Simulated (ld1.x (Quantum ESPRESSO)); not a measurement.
# Cutoff test, osmium, PAW

osmium (Os), PAW, made with ld1.x (Quantum ESPRESSO) 7.5 (PBE, scalar-relativistic). Core [Xe] 4f14, reference 5d6 6s1.75 6p0.25. Waves: 6s (bound): rcut 2.00, rcutus 2.25 bohr; 6s channel at 2.2 Ry: rcut 2.00, rcutus 2.25 bohr; 6p (bound): rcut 3.15, rcutus 4.10 bohr; 6p channel at 2.55 Ry: rcut 3.15, rcutus 4.10 bohr; 5d (bound): rcut 1.60, rcutus 2.00 bohr; 5d channel at -0.2 Ry: rcut 1.60, rcutus 2.00 bohr. Local part: all-electron potential smoothed inside 2.60 bohr (lloc = -2). Core correction: a·sin(br)/r model core, default radius (core density twice the valence density). Augmentation charge: BESSEL, radius 1.60 bohr.

The pseudo-atom Hamiltonian at the reference potential is diagonalised in spherical Bessel functions j_l(qr) that vanish at 20 bohr, with q² up to the cutoff. All-electron valence levels (Ry): 6s -0.4763, 6p -0.1117, 5d -0.4927.

Problem. How do the lowest levels (Ry) of each channel move with the cutoff, and are there ghosts?

Solution.

| cutoff (Ry) | s #1 | s #2 | p #1 | d #1 | d #2 | f #1 | f #2 | Σ f·Δε (mRy) |
| --- | --- | --- | --- | --- | --- | --- | --- | --- |
| 8 | -0.4759 | -0.0148 | -0.1117 | -0.1034 | 0.0527 | 0.0968 | 0.2198 | 2336.8 |
| 12 | -0.4761 | -0.0149 | -0.1117 | -0.3240 | 0.0475 | 0.0968 | 0.2198 | 1013.1 |
| 15 | -0.4762 | -0.0149 | -0.1117 | -0.4066 | 0.0466 | 0.0968 | 0.2198 | 516.8 |
| 21 | -0.4763 | -0.0149 | -0.1117 | -0.4864 | 0.0459 | 0.0968 | 0.2198 | 37.9 |
| 25 | -0.4763 | -0.0149 | -0.1117 | -0.4913 | 0.0459 | 0.0968 | 0.2198 | 8.8 |
| 35 | -0.4764 | -0.0149 | -0.1117 | -0.4923 | 0.0459 | 0.0968 | 0.2198 | 2.4 |
| 40 | -0.4764 | -0.0149 | -0.1117 | -0.4926 | 0.0459 | 0.0968 | 0.2198 | 1.0 |
| 50 | -0.4764 | -0.0149 | -0.1117 | -0.4927 | 0.0459 | 0.0968 | 0.2198 | 0.3 |
| 400 | -0.4764 | -0.0149 | -0.1117 | -0.4927 | 0.0459 | 0.0968 | 0.2198 | 0.0 |

Result: no extra level below or beside the all-electron valence levels (s, p, d, f tested); 10 mRy is reached at 25 Ry and 1 mRy at 40 Ry.

Cost: the calculation behind this took 2.9 s of wall time on one thread (processor not recorded).
